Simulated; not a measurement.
The numbers below are computed, except where a source is named.
Removal energies from the thorium ion Th6+, [Hg] 6p(1/2: 2, 3/2: 2), by Delta-SCF beside the eigenvalue of the level emptied. Code: a radial shooting solver on a logarithmic mesh with Libxc functionals. Model: Dirac Kohn-Sham, relativistic LDA (MacDonald-Vosko exchange, VWN5 correlation), spin-unpolarised, spherical densities, finite nucleus; Fermi nuclear charge, rms radius of each element as measured or else 0.836 A^(1/3) + 0.57 fm. Sub-shells are occupied by j as written (lower j first in brackets).

removed from                                  final configuration  Delta-SCF (eV)  -eigenvalue (eV)
6p3/2                                     [Hg] 6p(1/2: 2, 3/2: 1)          83.171            76.922
6p1/2                                     [Hg] 6p(1/2: 1, 3/2: 2)          93.195            86.373
6s1/2                       [Xe] 4f14 5d10 6s1 6p(1/2: 2, 3/2: 2)          111.26            103.93
5d5/2         [Xe] 4f14 5d(3/2: 4, 5/2: 5) 6s2 6p(1/2: 2, 3/2: 2)          159.46            148.98

Run times: 5 timed runs behind this took 0.12 to 0.13 s of wall time each (median 0.13 s), on one thread (processor not recorded).
